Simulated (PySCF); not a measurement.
## Telling isomers of C₃H₄F₃NO apart by NMR

PySCF calculation with σ from GIAO-PBE0/pcSseg-1 and geometry from GFN2-xTB; single conformer, no solvent, equivalent nuclei averaged, relativity neglected.

Chemical shifts δ = σref − σ; ¹H and ¹³C vs TMS, all at this level. Splittings of carbon signals by F and P are missing where no couplings were computed. Where no couplings were computed, multiplicities follow the n + 1 count of equivalent neighbours, and m marks all less simple cases (inequivalent or close neighbours, rings, F or P nearby). Acid and N–H amide carbonyl carbons lie up to 10 ppm further downfield in solution (hydrogen bonding). Shifts are as computed. Against solution values, carbons near 30 ppm lie about +3 ppm off and those near 130 ppm about +5 ppm. Of 1211 compounds with measured shifts, 218 miss one by over three times the rms of a fit or turn the order of signals round; such compounds aren't used in these exercises. OH and NH positions are gas-phase values without hydrogen bonding to other molecules.

(1) Tabulate the signals of `C=NCOC(F)(F)F`, `CNC(=O)C(F)(F)F` and their relative energies.

(2) What is the quickest way to tell C=NCOC(F)(F)F from CNC(=O)C(F)(F)F?

Results:

(1) 
| SMILES | carbon types | δC | δH | E rel. (kcal/mol) |
| --- | --- | --- | --- | --- |
| C=NCOC(F)(F)F | 1×C 2×CH2 | 154.7, 131.0, 87.3 | 7.99 (d, 1H), 7.55 (d, 1H), 6.13 (s, 2H) | 24.4 |
| CNC(=O)C(F)(F)F | 2×C 1×CH3 | 159.5, 126.3, 26.7 | 5.00 (br, 1H), 3.20 (d, 3H) | 0.0 |

Energies are electronic energies at PBE0/pcSseg-1 on these geometries, without zero-point or thermal terms, each for the one conformer computed, which needn't be the lowest.

(2) Both give the same number of carbon signals, but DEPT or the intensities differ. The first has a C=N carbon (CH2) at 154.7 ppm, the second a methyl carbon bonded to N (CH3) at 26.7 ppm. Their most deshielded carbons lie at 154.7 and 159.5 ppm. In the proton spectra the most deshielded non-exchanging signals are 7.99 (d, 1H) and 3.20 (d, 3H).

Of two timed runs behind this (PBE0/pcSseg-1 NMR shielding; inputs of 12 atoms), the shorter took 17 s of wall time and the longer 34 s, on one thread (processor not recorded).
